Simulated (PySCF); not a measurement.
## SMILES C(=C=C=CC#C)Cl, C$_{6}$H$_{3}$Cl

Geometry (Å), atoms numbered from 1 in this order:
```xyz
10

C     2.667    1.744   -0.083
C     1.958    0.768    0.058
C     1.158   -0.388    0.231
C    -0.161   -0.418    0.049
C    -1.416   -0.466   -0.119
C    -2.724   -0.487   -0.301
Cl   -3.681   -1.902   -0.082
H     3.290    2.610   -0.208
H     1.663   -1.315    0.535
H    -3.294    0.396   -0.604
```

Computed, not measured: TDDFT wB97X-D/def2-SVPD excited states, vertical, gas phase in PySCF. Geometry: PBE0-D3(BJ)/def2-SVP.

(1) How strongly do the lowest singlets absorb one photon, and two photons of half the energy?

Results:

(1) δ for parallel linear polarisation; σ at the peak of a Lorentzian of half width 0.1 eV, single beam; Ω is circular over linear.
```tsv
state	E (eV)	f	photon λ (nm)	δ (au)	σ (GM)	Ω	main
S1	4.20	0.000	590	<0.1	0.00	–	HOMO−1→LUMO 0.77, HOMO−2→LUMO 0.20
S2	4.35	0.781	570	0.17	0.00	1.00	HOMO→LUMO 0.94
S3	4.71	0.000	526	<0.1	0.00	–	HOMO→LUMO+1 0.92
S4	4.91	0.000	505	<0.1	0.00	–	HOMO−2→LUMO 0.74, HOMO−1→LUMO 0.18
S5	5.94	0.003	417	3820	49.41	0.67	HOMO−3→LUMO 0.83
```

Among these, the strongest one-photon state is S2, the strongest two-photon state S5, with a dipole change of 0.6 D (relaxed, norm of the difference vector).

Cost: the PySCF run behind this (10 atoms in its input) took 23 s of wall time on one thread of Arm Neoverse V1. The host was shared, so the time is rough.
